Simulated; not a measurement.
Geometry optimisation of CH₆AsCuS⁺, that is Cu(AsH3)(SMe) with one electron fewer.

```yaml
crystal:
  periodic: [false, false, false]
  atoms:
    - {symbol: Cu, position_ang: [0.288851, -0.707983, 0.133285]}
    - {symbol: As, position_ang: [0.322374, -0.783912, 2.424945]}
    - {symbol: H, position_ang: [1.107909, 0.237013, 3.216724]}
    - {symbol: H, position_ang: [0.867993, -2.012596, 3.115276]}
    - {symbol: H, position_ang: [-0.960754, -0.680599, 3.218159]}
    - {symbol: S, position_ang: [0.298654, -0.735583, -2.014610]}
    - {symbol: C, position_ang: [-0.374721, 0.910432, -2.436266]}
    - {symbol: H, position_ang: [-1.401646, 1.051428, -2.066426]}
    - {symbol: H, position_ang: [-0.401398, 0.990432, -3.533733]}
    - {symbol: H, position_ang: [0.252747, 1.731366, -2.057374]}
basis:
  gaussian: {orbitals: def2-SVP}
total_charge: 1
magnetization: {spin_polarized: true, initial_magnetization: 1}
hamiltonian: {xc: pbe0, dispersion: d4}
scf: {lower_state_search: "off"}
output: {orbitals: {seedname: orbitals}}
relax: {f_tol: 0.02, max_steps: 100}
```

```sh
$ dft run in.yaml --threads 4 --pin off --events-out ev --progress --plain --max-ram 3916MiB
```

It prints (some lines left out):

```
Functional definition: PBE0
mean field -117408.75417190 eV, -4314.6921333053 hartree, gradient 8.9e-6 eV, S^2 0.754165; 0 other end points of the search recorded, 0 dependent functions left out
relax step   1: F+E_penalty+E_count = -117408.92795875 eV  Δ(F+E_penalty+E_count) = +0.000e0 eV  max|allowed force component| = 1.172e0 eV/Å  Δτ_max = 0.0000 Å  (18 SCF iters, accepted)
mean field -117408.82576060 eV, -4314.6947641417 hartree, gradient 3.1e-6 eV, S^2 0.754152; 0 other end points of the search recorded, 0 dependent functions left out
relax step   2: F+E_penalty+E_count = -117408.99790010 eV  Δ(F+E_penalty+E_count) = -6.994e-2 eV  max|allowed force component| = 3.030e-1 eV/Å  Δτ_max = 0.0773 Å  (21 SCF iters, accepted)
mean field -117408.83867291 eV, -4314.6952386602 hartree, gradient 2.3e-6 eV, S^2 0.754144; 0 other end points of the search recorded, 0 dependent functions left out
relax step   3: F+E_penalty+E_count = -117409.00995327 eV  Δ(F+E_penalty+E_count) = -1.205e-2 eV  max|allowed force component| = 1.331e-1 eV/Å  Δτ_max = 0.0388 Å  (23 SCF iters, accepted)
mean field -117408.84003098 eV, -4314.6952885685 hartree, gradient 4.0e-6 eV, S^2 0.754138; 0 other end points of the search recorded, 0 dependent functions left out
relax step   4: F+E_penalty+E_count = -117409.01091945 eV  Δ(F+E_penalty+E_count) = -9.662e-4 eV  max|allowed force component| = 6.093e-2 eV/Å  Δτ_max = 0.0177 Å  (18 SCF iters, accepted)
mean field -117408.84019474 eV, -4314.6952945865 hartree, gradient 1.4e-6 eV, S^2 0.754134; 0 other end points of the search recorded, 0 dependent functions left out
relax step   5: F+E_penalty+E_count = -117409.01106257 eV  Δ(F+E_penalty+E_count) = -1.431e-4 eV  max|allowed force component| = 8.388e-3 eV/Å  Δτ_max = 0.0053 Å  (18 SCF iters, accepted)
Total energy: -117409.01110579 eV, -4314.7015754519 hartree
Atom 0 at     0.280632    -0.688077     0.177897 Å, force    -0.000883     0.002420     0.000444 eV/Å
Atom 1 at     0.332920    -0.808358     2.521693 Å, force    -0.001931     0.005154     0.000475 eV/Å
Atom 2 at     1.132294     0.234420     3.251816 Å, force     0.000803    -0.001323     0.001276 eV/Å
Atom 3 at     0.887805    -2.059305     3.142798 Å, force     0.000787    -0.002017    -0.004724 eV/Å
Atom 4 at    -0.976989    -0.701412     3.251179 Å, force     0.000221    -0.001531     0.000877 eV/Å
Atom 5 at     0.272019    -0.669600    -2.020830 Å, force     0.002793    -0.006718     0.007186 eV/Å
Atom 6 at    -0.381342     0.927565    -2.512255 Å, force     0.003101    -0.008388    -0.003568 eV/Å
Atom 7 at    -1.398229     1.050631    -2.105639 Å, force    -0.003576     0.003058     0.000783 eV/Å
Atom 8 at    -0.400916     0.984938    -3.607727 Å, force    -0.001907     0.004708    -0.003532 eV/Å
Atom 9 at     0.251815     1.729196    -2.098950 Å, force     0.000593     0.004637     0.000783 eV/Å
Dipole moment:    -0.135552     0.330525    -0.026988 e Å
Checks for a lower state left out: stability, starts, cluster_reference, orbital_swaps, neighbouring_geometries, increment
```

Run time 15 s (4 threads of Arm Neoverse V1 on a shared host).
